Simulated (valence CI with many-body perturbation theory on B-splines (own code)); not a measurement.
Level structure of Rf39+

Level of theory: relativistic CI+MBPT: five valence electrons over a frozen Dirac-Fock core [Kr] 4d10 4f14, radial functions for each j: 9 s, 9 p, 8 d, 6 f, 3 g, 1 h, with the one-electron correlation potential Σ1, the two-electron term Σ2, the three-electron term Σ3, Breit, model QED; selected CI, second order for the rest, scaled by the run's own slope (own B-spline code, finite nucleus).

The last digits are not significant, and no measured levels were compared; by estimate large intervals hold to a few tenths of a per cent, small ones and those within an open d or f shell to about a per cent. The list stops below the first excitations out of the core. The start configuration was taken from a lighter ion of the sequence.

Levels 1 to 9 of 9, with energies above the lowest level, (5s^2 5p1/2^2 5p3/2) J=3/2. "Leading %" is the weight of the configuration and term that name the level; weights of strongly mixed levels are sums over their largest components and can fall short, so below about 35 % the name and the second component can differ from the true leading terms, or belong to a minority configuration. In the jj column 3d3/2^4 stands for four electrons in 3d with j = 3/2. Lifetimes count E1, E2, E3, M1 and M2 decay at the calculated energies, and are blank where another channel may lead or the interval is too uncertain; long ones can be off by a factor of two.

```json
{"No.": "1", "Configuration": "5s2.5p3", "Term": "2P°", "J": "3/2", "E (eV)": "0.00", "Leading %": "49", "Second component": "27 % 5s2.5p3 2D°", "Leading jj": "5s^2 5p1/2^2 5p3/2 (100 %)", "Lifetime": ""}
{"No.": "2", "Configuration": "5s2.5p2.5d", "Term": "2D", "J": "3/2", "E (eV)": "143.03", "Leading %": "42", "Second component": "33 % 5s2.5p2.5d 4F", "Leading jj": "5s^2 5p1/2^2 5d3/2 (99 %)", "Lifetime": "24.9 ps"}
{"No.": "3", "Configuration": "5s2.5p3", "Term": "4S°", "J": "3/2", "E (eV)": "155.80", "Leading %": "55", "Second component": "44 % 5s2.5p3 2D°", "Leading jj": "5s^2 5p1/2 5p3/2^2 (99 %)", "Lifetime": "28.1 ns"}
{"No.": "4", "Configuration": "5s2.5p3", "Term": "2D°", "J": "5/2", "E (eV)": "159.79", "Leading %": "99", "Second component": "", "Leading jj": "5s^2 5p1/2 5p3/2^2 (99 %)", "Lifetime": "67.9 ns"}
{"No.": "5", "Configuration": "5s2.5p3", "Term": "2P°", "J": "1/2", "E (eV)": "165.14", "Leading %": "99", "Second component": "", "Leading jj": "5s^2 5p1/2 5p3/2^2 (99 %)", "Lifetime": "38.5 ns"}
{"No.": "6", "Configuration": "5s2.5p2.5d", "Term": "2D", "J": "5/2", "E (eV)": "176.44", "Leading %": "34", "Second component": "19 % 5s2.5p2.5d 4D", "Leading jj": "5s^2 5p1/2^2 5d5/2 (99 %)", "Lifetime": "2.00 ps"}
{"No.": "7", "Configuration": "5s.5p4", "Term": "4P", "J": "5/2", "E (eV)": "249.74", "Leading %": "68", "Second component": "29 % 5s.5p4 2D", "Leading jj": "5s 5p1/2^2 5p3/2^2 (97 %)", "Lifetime": "2.56 ps"}
{"No.": "8", "Configuration": "5s.5p4", "Term": "2S", "J": "1/2", "E (eV)": "261.26", "Leading %": "62", "Second component": "25 % 5s.5p4 4P", "Leading jj": "5s 5p1/2^2 5p3/2^2 (96 %)", "Lifetime": "1.17 ps"}
{"No.": "9", "Configuration": "5s.5p4", "Term": "2P", "J": "3/2", "E (eV)": "262.20", "Leading %": "47", "Second component": "34 % 5s.5p4 2D", "Leading jj": "5s 5p1/2^2 5p3/2^2 (94 %)", "Lifetime": "574 fs"}
```

The ionisation energy to 5s2.5p2 3P_0 of the next ion comes out as 1458.1 eV. All 9 levels together are meant to be complete up to 290.46 eV.

The calculation behind this took 1.9 min of wall time on one thread of Arm Neoverse V1. The host was shared with other jobs, which can slow a run.
